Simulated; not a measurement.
Values are calculated unless marked as measured or tabulated.
All-electron atom: Fe in [Ar] 3d6 4s2 (the NIST ground configuration).

Code: a radial shooting solver on a logarithmic mesh with Libxc functionals. Model: non-relativistic Kohn-Sham, BLYP, spin-unpolarised, spherical densities, point nucleus.

Energy parts (eV):
part                      energy
total                 -34384.694
kinetic                34359.395
electron-nucleus      -81807.340
Hartree                14571.505
exchange-correlation   -1508.253

Orbitals (lengths in bohr, moments of r in powers of bohr; r(max) is where P^2 peaks):
| orbital | occ. | eigenvalue (eV) | <1/r> | r(max) |
|---|---|---|---|---|
| 1s | 2 | -6935.434 | 25.52 | 0.03895 |
| 2s | 2 | -806.3120 | 5.463 | 0.2252 |
| 2p | 6 | -696.0303 | 5.417 | 0.1809 |
| 3s | 2 | -91.6457 | 1.723 | 0.7076 |
| 3p | 6 | -59.4230 | 1.597 | 0.7152 |
| 3d | 6 | -7.6715 | 1.212 | 0.7072 |
| 4s | 2 | -5.1296 | 0.4315 | 2.422 |
| 4p | 0 | -1.2903 | 0.2877 | 3.369 |

The highest occupied level is 4s at -5.130 eV. Summed over all electrons, <r^2> = 39.19 bohr^2, which gives a Langevin (diamagnetic) susceptibility term of -31 x 10^-6 cm^3/mol.

Run time: the run behind this took 0.11 s of wall time on one thread (processor not recorded).
